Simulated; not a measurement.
Kinetic energies: the exact non-interacting value of the Kohn-Sham orbitals and orbital-free approximations, as 100 (|E| - |E exact|)/|E exact|, negative where the magnitude is too small. Species: Te5+ [Kr] 4d10 5s1; Au [Xe] 4f14 5d10 6s1; B2+ [He] 2s1; Ag [Kr] 4d10 5s1; Bk69+ [Ar] 3d10. Calculated with a radial shooting solver on a logarithmic mesh with Libxc functionals: non-relativistic Kohn-Sham, exchange-only LDA, spin-polarised, spherical densities, point nucleus. Every spin shell is full or empty, so the densities are truly spherical. Functionals are evaluated on that one density, not self-consistently.

functional,Te5+,Au,B2+,Ag,Bk69+
exact (hartree),6598.41,17852.6,22.9460,5190.58,24734.9
Thomas-Fermi,-5.24,-4.65,-9.99,-5.39,-4.70
von Weizsacker,-58.96,-64.47,-4.99,-57.63,-60.36
TF + vW,+35.80,+30.89,+85.02,+36.98,+34.94
TF + vW/5,+2.97,+2.46,+9.01,+3.08,+3.23
LC94,+0.06,+0.01,+0.37,+0.07,+0.40
APBEK,+0.11,+0.03,+0.33,+0.12,+0.42
revAPBEK,+0.29,+0.17,+1.16,+0.31,+0.60
Perdew 92,-0.67,-0.69,+0.58,-0.67,-0.29
Thakkar,-0.59,-0.79,+0.59,-0.55,-0.32
Pearson,-0.92,-0.85,-3.95,-0.94,-0.62
PG1,+14.85,+12.44,+48.81,+15.42,+14.92
DePristo-Kress,-0.11,-0.21,-0.12,-0.09,+0.23
Ernzerhof,-0.40,-0.49,+3.35,-0.40,+0.06

Run times: 5 timed runs behind this took 0.11 to 0.43 s of wall time each (median 0.28 s), on one thread (processor not recorded).
